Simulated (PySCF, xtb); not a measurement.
C2H3BF2O, SMILES FB(C(C)=O)F.

Geometry optimised at ωB97X-D3(BJ)/def2-SVP. The structure was generated by enumeration, and PubChem lists no compound with its InChIKey, so it may never have been made. One conformer was computed; it need not be the lowest.

Method: IEF-PCM-ωB97X/def2-SVP in PySCF.

The values are the electrostatic part of the solvation free energy, E(continuum) − E(gas) at the gas-phase geometry, in a cavity of scaled van der Waals radii (PySCF's table); cavitation and dispersion terms are not included. In vacuum the orbital gap is 10.11 eV. The dipole moment in vacuum is 2.34 D.

Computed values in water (ε = 78.36), cyclohexanone (ε = 15.62), N,N-dimethylformamide (ε = 37.22):
```tsv
solvent	ε	ΔG(elec) (kcal/mol)	dipole (D)	gap (eV)
water	78.36	-5.0	2.98	10.25
cyclohexanone	15.62	-4.6	2.92	10.23
N,N-dimethylformamide	37.22	-4.9	2.96	10.24
```

For comparison, GFN2-xTB/ALPB(water) (xtb, at the GFN2-xTB geometry, all terms of that model) gives -2.4 kcal/mol.
